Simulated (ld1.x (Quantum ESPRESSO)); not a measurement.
Scattering properties, PAW potential for Th (Z = 90)

```json
{
  "Element": "thorium (Th)",
  "Generator": "ld1.x (Quantum ESPRESSO) 7.5",
  "Type": "PAW",
  "Functional": "PBE",
  "Relativity": "scalar-relativistic",
  "Frozen core": "[Xe] 4f14 5d10",
  "Valence charge": "12",
  "Reference configuration": "5f0 6s2 6p6 6d2 7s2 7p0",
  "Partial waves": "6s (bound): rcut 1.95, rcutus 2.60 bohr; 7s (bound): rcut 1.95, rcutus 2.60 bohr; 6p (bound): rcut 2.60, rcutus 2.95 bohr; 7p (bound, empty): rcut 2.60, rcutus 2.95 bohr; 6d (bound): rcut 3.10, rcutus 4.35 bohr; 6d channel at 1.05 Ry: rcut 3.10, rcutus 4.35 bohr; 5f (bound, empty): rcut 1.15, rcutus 1.35 bohr; 5f channel at 0.35 Ry: rcut 1.15, rcutus 1.35 bohr",
  "Local potential": "all-electron potential smoothed inside 1.40 bohr (lloc = -1)",
  "Core correction": "Bessel-smoothed model core inside 1.25 bohr",
  "Augmentation charge": "PSQ, inside the norm-conserving radii"
}
```

The phase is arctan(r·u′/u) with u = r·R(r), unwrapped; energies in Ry, scanned from -5 to 5 Ry. A pole is an energy at which the radial function vanishes at the test radius. The pseudo phase is shifted by a multiple of π to meet the all-electron one at the reference energy, and phase errors are pseudo minus all-electron; the curves can meet again beyond the range given. Levels narrower than the energy grid can be missing from the lists of poles.

| channel | radius (bohr) | reference energy (Ry) | poles, all-electron | poles, pseudo | unbroken range about the reference energy with phases within 0.05 rad | phase error 1 Ry above the reference energy (rad) |
| --- | --- | --- | --- | --- | --- | --- |
| s | 4.68 | -0.32 | -3.37, 0.09, 2.85 | -3.37, 0.09, 2.90 | below 1.3 | +0.001 |
| p | 4.68 | -0.09 | -1.70, 0.79, 3.84 | -1.70, 0.87 | below 1.3 | +0.023 |
| d | 4.68 | -0.23 | -0.08, 1.99 | -0.08, 0.97, 2.03 | below 0.6 | -0.090 |
| f | 4.68 | -0.28 | -0.26, 1.43, 3.94 | -0.26, 1.43, 3.94 | the whole range | -0.000 |

Note: ghost state, extra bound levels that the all-electron valence spectrum of the same l lacks: s at -83.2 eV (p not tested). A true bound ghost makes a file unfit for plane-wave use. Its overlap operator is not positive definite in a basis up to 400 Ry (lowest eigenvalue p -0.25), so the file is unfit for use: the generalised eigenproblem breaks down once the basis is large enough, and its test numbers describe a broken file.

Phases in the s channel:

```
E (Ry)  all-electron  pseudo
 -5.00         1.471   1.471
 -4.48         1.465   1.465
 -3.96         1.457   1.457
 -3.44         1.446   1.446
 -2.92        -1.706  -1.706
 -2.40        -1.724  -1.724
 -1.88        -1.750  -1.750
 -1.36        -1.800  -1.800
 -0.84        -1.947  -1.947
 -0.32        -4.098  -4.098
  0.20        -4.758  -4.757
  0.72        -4.945  -4.943
  1.24        -5.853  -5.812
  1.76        -7.595  -7.585
  2.28        -7.777  -7.772
  2.80        -7.849  -7.844
  3.32        -7.903  -7.895
  3.84        -7.971  -7.955
  4.36        -8.154  -8.078
  4.88       -10.217  -9.111
```

The run behind this needed 3 s on one thread (processor not recorded).
